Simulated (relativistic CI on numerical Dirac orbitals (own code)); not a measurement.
## Inner-shell lines of Lv LXXXIV

These numbers are calculated, not measured: Dirac-Coulomb-Breit CI, orbitals from a KLI potential per configuration, model QED, valence Slater integrals scaled by 0.9 (own radial code, finite nucleus).

Configurations in the expansion (outside the closed core 1s2 2s2 3s2 3p6 3d10): 2p6 4s2 4p3, 2p5 4s2 4p3 4d, 2p5 4s2 4p3 5s, 2p5 4s2 4p3 5d, 2p6 4s 4p4, 2p5 4s 4p4 5s. Levels of other configurations are missing.

The table holds the strongest lines. The upper levels have an inner-shell vacancy. Auger decay, open to those above the ionisation limit, is not computed, and radiative decays to configurations outside the model are missing too. Absolute energies can be off by a few tenths of a per cent, and at this charge the scaling can make term splittings too narrow, so close lines can change order. LS names give the leading component, which can be well under half, for lower levels too. Brackets number the levels in order of energy.

| λ (Å) | Upper | Lower | A (s⁻¹) | gA (s⁻¹) |
| --- | --- | --- | --- | --- |
| 0.428358 | 2p5 4s2 4p3 4d 2D_5/2 [34] | 2p6 4s2 4p3 2P°_3/2 [1] | 3.21e+15 | 1.93e+16 |
| 0.428261 | 2p5 4s2 4p3 4d 4P_5/2 [89] | 2p6 4s2 4p3 4S°_3/2 [2] | 3.62e+15 | 2.17e+16 |
| 0.428252 | 2p5 4s2 4p3 4d 2F_7/2 [93] | 2p6 4s2 4p3 2D°_5/2 [3] | 2.26e+15 | 1.81e+16 |
| 0.428137 | 2p5 4s2 4p3 4d 2P_3/2 [38] | 2p6 4s2 4p3 2P°_3/2 [1] | 3.47e+15 | 1.39e+16 |
| 0.428106 | 2p5 4s2 4p3 4d 2D_5/2 [100] | 2p6 4s2 4p3 2D°_5/2 [3] | 1.55e+15 | 9.30e+15 |
| 0.428062 | 2p5 4s2 4p3 4d 2P_3/2 [96] | 2p6 4s2 4p3 4S°_3/2 [2] | 1.94e+15 | 7.76e+15 |
| 0.42802 | 2p5 4s2 4p3 4d 2D_3/2 [113] | 2p6 4s2 4p3 2P°_1/2 [4] | 2.26e+15 | 9.02e+15 |
| 0.428001 | 2p5 4s2 4p3 4d 2F_7/2 [107] | 2p6 4s2 4p3 2D°_5/2 [3] | 9.77e+14 | 7.82e+15 |
| 0.393528 | 2p5 4s2 4p3 5d 2F_7/2 [275] | 2p6 4s2 4p3 2D°_5/2 [3] | 1.01e+15 | 8.12e+15 |
| 0.393496 | 2p5 4s2 4p3 5d 2D_5/2 [276] | 2p6 4s2 4p3 2D°_5/2 [3] | 1.50e+15 | 8.99e+15 |
| 0.29579 | 2p5 4s2 4p3 4d 2D_3/2 [362] | 2p6 4s2 4p3 2P°_3/2 [1] | 2.50e+15 | 9.98e+15 |
| 0.295763 | 2p5 4s2 4p3 4d 2D_5/2 [364] | 2p6 4s2 4p3 2P°_3/2 [1] | 3.52e+15 | 2.11e+16 |
| 0.295707 | 2p5 4s2 4p3 4d 2D_3/2 [383] | 2p6 4s2 4p3 2P°_1/2 [4] | 2.04e+15 | 8.16e+15 |
| 0.295685 | 2p5 4s2 4p3 4d 2D_3/2 [380] | 2p6 4s2 4p3 4S°_3/2 [2] | 3.17e+15 | 1.27e+16 |
| 0.295684 | 2p5 4s2 4p3 4d 2F_7/2 [382] | 2p6 4s2 4p3 2D°_5/2 [3] | 3.29e+15 | 2.63e+16 |
| 0.295584 | 2p5 4s2 4p3 4d 2D_5/2 [384] | 2p6 4s2 4p3 2D°_5/2 [3] | 1.93e+15 | 1.16e+16 |
| 0.295568 | 2p5 4s2 4p3 4d 2P_3/2 [385] | 2p6 4s2 4p3 2D°_5/2 [3] | 1.95e+15 | 7.81e+15 |
| 0.295525 | 2p5 4s2 4p3 4d 2D_5/2 [384] | 2p6 4s2 4p3 4S°_3/2 [2] | 1.65e+15 | 9.91e+15 |
| 0.278073 | 2p5 4s2 4p3 5d 2D_5/2 [439] | 2p6 4s2 4p3 2P°_3/2 [1] | 1.66e+15 | 9.95e+15 |
| 0.277999 | 2p5 4s2 4p3 5d 2F_5/2 [477] | 2p6 4s2 4p3 4S°_3/2 [2] | 1.31e+15 | 7.84e+15 |

Run time: the calculation behind this took 1.1 s (wall time) on one thread (processor not recorded).
